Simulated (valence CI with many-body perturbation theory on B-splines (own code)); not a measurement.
**Level structure of Rf LXVI**

Calculated by relativistic CI+MBPT: three valence electrons over a frozen Dirac-Fock core [Kr], radial functions for each j: 7 s, 7 p, 8 d, 6 f, 4 g, 1 h, with the one-electron correlation potential Σ1 (screened to all orders), the two-electron term Σ2, the three-electron term Σ3, Breit, model QED; selected single and double excitations, second order for the rest, scaled by the run's own slope (own B-spline code, finite nucleus).

The last digits are not significant, and no measured levels were compared; by estimate large intervals hold to a few tenths of a per cent, small ones and those within an open d or f shell to about a per cent. Excitations out of the core, of the other parity, are not computed and may begin above about 223 eV (a cautious bound); beyond it only levels of the ground parity were kept, without lifetimes.

Levels 1 to 19 of 19, with energies above the lowest level, (4d3/2^3) J=3/2. "Leading %" is the weight of the configuration and term that name the level; weights of strongly mixed levels are sums over their largest components and can fall short. In the jj column 3d3/2^4 stands for four electrons in 3d with j = 3/2. Lifetimes count E1, E2, E3, M1 and M2 decay at the calculated energies, and are blank where another channel may lead or the interval is too uncertain; long ones can be off by a factor of two.

| No. | Configuration | Term | J | E (cm⁻¹) | Leading % | g | Lifetime | Second component | Leading jj |
| --- | --- | --- | --- | --- | --- | --- | --- | --- | --- |
| 1 | 4d3 | 2D | 3/2 | 0 | 43 | 0.761 |  | 38 % 4d3 4F | 4d3/2^3 (100 %) |
| 2 | 4d3 | 4F | 5/2 | 845240 | 78 | 1.060 | 78.7 ns | 20 % 4d3 2D | 4d3/2^2 4d5/2 (100 %) |
| 3 | 4d3 | 4P | 3/2 | 872270 | 38 | 1.147 | 102 ns | 35 % 4d3 4F | 4d3/2^2 4d5/2 (100 %) |
| 4 | 4d3 | 2H | 9/2 | 897670 | 50 | 1.019 |  | 40 % 4d3 2G | 4d3/2^2 4d5/2 (100 %) |
| 5 | 4d3 | 2G | 7/2 | 901140 | 51 | 1.026 | 49.6 μs | 25 % 4d3 2F | 4d3/2^2 4d5/2 (100 %) |
| 6 | 4d3 | 4P | 1/2 | 901380 | 55 | 1.763 | 274 ns | 45 % 4d3 2P | 4d3/2^2 4d5/2 (100 %) |
| 7 | 4d3 | 2D | 5/2 | 1026000 | 53 | 1.193 | 1.30 μs | 25 % 4d3 2F | 4d3/2^2 4d5/2 (99 %) |
| 8 | 4d3 | 4F | 7/2 | 1734200 | 74 | 1.141 | 47.5 ns | 24 % 4d3 2G | 4d3/2 4d5/2^2 (100 %) |
| 9 | 4d3 | 4F | 9/2 | 1762600 | 47 | 1.125 | 80.0 ns | 39 % 4d3 2H | 4d3/2 4d5/2^2 (100 %) |
| 10 | 4d3 | 4P | 3/2 | 1783800 | 40 | 1.088 | 44.5 ns | 36 % 4d3 2D | 4d3/2 4d5/2^2 (100 %) |
| 11 | 4d3 | 2P | 1/2 | 1799900 | 55 | 1.554 |  | 45 % 4d3 4P | 4d3/2 4d5/2^2 (100 %) |
| 12 | 4d3 | 4P | 5/2 | 1800000 | 49 | 1.339 |  | 30 % 4d3 2D | 4d3/2 4d5/2^2 (99 %) |
| 13 | 4d3 | 2H | 11/2 | 1810100 | 100 | 1.080 |  |  | 4d3/2 4d5/2^2 (100 %) |
| 14 | 4d3 | 2F | 7/2 | 1852200 | 73 | 1.071 |  | 25 % 4d3 2G | 4d3/2 4d5/2^2 (100 %) |
| 15 | 4d3 | 2F | 5/2 | 1855600 | 46 | 1.065 |  | 41 % 4d3 2D | 4d3/2 4d5/2^2 (100 %) |
| 16 | 4d3 | 2D | 3/2 | 1959100 | 86 | 0.842 |  | 11 % 4d3 2P | 4d3/2 4d5/2^2 (99 %) |
| 17 | 4d3 | 2G | 9/2 | 2652400 | 46 | 1.177 |  | 44 % 4d3 4F | 4d5/2^3 (100 %) |
| 18 | 4d3 | 2P | 3/2 | 2717800 | 46 | 1.174 |  | 35 % 4d3 2D | 4d5/2^3 (100 %) |
| 19 | 4d3 | 2D | 5/2 | 2767600 | 56 | 1.178 |  | 20 % 4d3 2F | 4d5/2^3 (99 %) |

The ionisation energy to 4d2 3F_2 of the next ion comes out as 4579.3 eV (NIST: 4580 ± 30 eV (theoretical)). All 19 levels together are meant to be complete up to 1797600 cm⁻¹.

The calculation behind this took 27 s of wall time on one thread of Intel Xeon at 2.3 GHz. The host was shared with other jobs.
